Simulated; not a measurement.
`C[Si](O)(F)S` + H₂ → `C[SiH](F)S` + H₂O  (hydrogenolysis of the Si–O bond)

Computed with an electronic-structure code on PBE0-D4/def2-TZVP structures; ΔE is electronic, products minus reactants. CCSD(T)/CBS is the MP2 limit (def2-TZVPP, def2-QZVPP) plus CCSD(T) − MP2 in def2-TZVPP, frozen cores. This one scheme is used for every species. Functionals use def2-TZVPP. B3LYP here is the variant with VWN-RPA as its local correlation; programs differ in this. One conformer a species, not always the lowest.

`C[Si](O)(F)S`:

```xyz
10

C     0.016    1.141   -0.925
Si    0.126   -0.370    0.128
O    -1.317   -1.020    0.537
F     0.906   -1.495   -0.704
S     1.158    0.116    1.913
H     1.010    1.553   -1.116
H    -0.590    1.906   -0.437
H    -0.441    0.899   -1.888
H    -1.666   -1.706   -0.035
H     0.797   -1.024    2.526
```

H₂:

```xyz
2

H    -0.343   -0.090   -0.116
H     0.343    0.090    0.116
```

`C[SiH](F)S`:

```xyz
9

C     0.704   -0.853   -0.352
Si   -0.390    0.640   -0.328
F    -1.812    0.204   -0.921
S    -0.607    1.464    1.618
H     1.706   -0.598    0.001
H     0.303   -1.641    0.291
H     0.782   -1.250   -1.367
H     0.111    1.758   -1.158
H    -0.796    0.275    2.216
```

H₂O:

```xyz
3

O     0.010    0.225    0.317
H     0.681   -0.391    0.017
H    -0.692    0.166   -0.334
```

```csv
level,ΔE (kJ/mol),difference from CCSD(T)/CBS
LDA (SPW92),92.0,2.0
B97M-V,95.8,5.8
PBE0-D4,86.7,-3.3
CAM-B3LYP-D4,94.7,4.7
ωB97X-V,91.8,1.8
ωB97M-V,94.1,4.1
B3LYP,86.1,-3.9
HF/def2-TZVPP,85.3,-4.7
SCS-MP2/def2-TZVPP,92.2,2.2
CCSD/def2-TZVPP,88.3,-1.7
CCSD(T)/def2-TZVPP,90.6,0.6
HF/def2-QZVPP,85.2,-4.8
SCS-MP2/def2-QZVPP,91.9,1.9
HF/CBS(def2),85.2,-4.8
MP2/CBS(def2),95.2,5.2
CCSD/CBS(def2),87.8,-2.2
CCSD(T)/CBS,90.0,0
```

Largest T1 diagnostic among the species: 0.011.

Leaving LDA and LC-ωPBE aside and taking each functional with its dispersion term where it has one, the values, not all of them listed here, spread over 11.7 kJ/mol, from HSE06-D4 to r2SCAN-D4. LDA lies +9.8 kJ/mol from PBE without D4. From BLYP to BHLYP (50 % exact exchange), in def2-TZVPP and without D4, ΔE moves by +4.5 kJ/mol. In def2-TZVPP, CCSD(T) changes the Hartree–Fock value by +5.3 kJ/mol (the triples alone add +2.3 kJ/mol) and MP2 changes it by +10.5 kJ/mol.

CCSD(T)/CBS has its own doubt, a few kJ/mol and more with outer-core shells, so smaller differences from it don't rank the levels.

Wall times of runs on species here (2 to 10 atoms): CCSD(T)/def2-QZVPP single point (2 runs), 0.15 to 1.4 s each on 2 threads; PBE0-D4/def2-TZVPP single point (4 runs), 0.05 to 3.1 s each on 2 to 4 threads; LC-wPBE/def2-TZVPP single point, 2.6 s on 4 threads; B97M-V/def2-TZVPP single point (4 runs), 0.15 to 9 s each on 2 to 4 threads; MP2/def2-QZVPP single point (2 runs), 16 to 20 s each on 2 to 4 threads; PBE0-D4/def2-TZVP vibrational analysis (4 runs), 0.15 s to 2.2 min each on 2 to 4 threads. The processor was Arm Neoverse V1 (where recorded). Some hosts were shared, and the program was a development build.
